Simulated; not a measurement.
```xyz
12

C    -0.307   -0.655   -0.827
C     0.810   -0.895    0.216
Ge    0.140    0.691    1.187
C    -0.627    0.845   -0.629
H    -1.185   -1.251   -0.562
H    -0.035   -0.927   -1.852
H     0.822   -1.875    0.691
H     1.801   -0.691   -0.194
H    -0.887    0.380    2.293
H     1.130    1.756    1.698
H    -1.666    1.139   -0.771
H     0.006    1.483   -1.249
```

Charge 0, multiplicity 1.

Problem. List the r2SCAN/def2-TZVPP orbital energies in eV (the Gaussian-basis code of the program). (Estimate.)

Solution. The calculation gave: Occupied: -10833.75, -1348.85, -1198.90, -1198.89, -1198.88, -273.17, -272.82, -272.82, -167.03, -116.73, -116.72, -116.70, -30.03, -30.01, -30.01, -29.97, -29.95, -20.68, -16.99, -15.23, -13.07, -11.70, -11.14, -9.85, -8.70, -8.67, -7.89, -6.84, -6.81. Lowest empty: 0.05, 0.87, 1.18, 1.39, 2.41, 2.53, 3.12, 3.17.
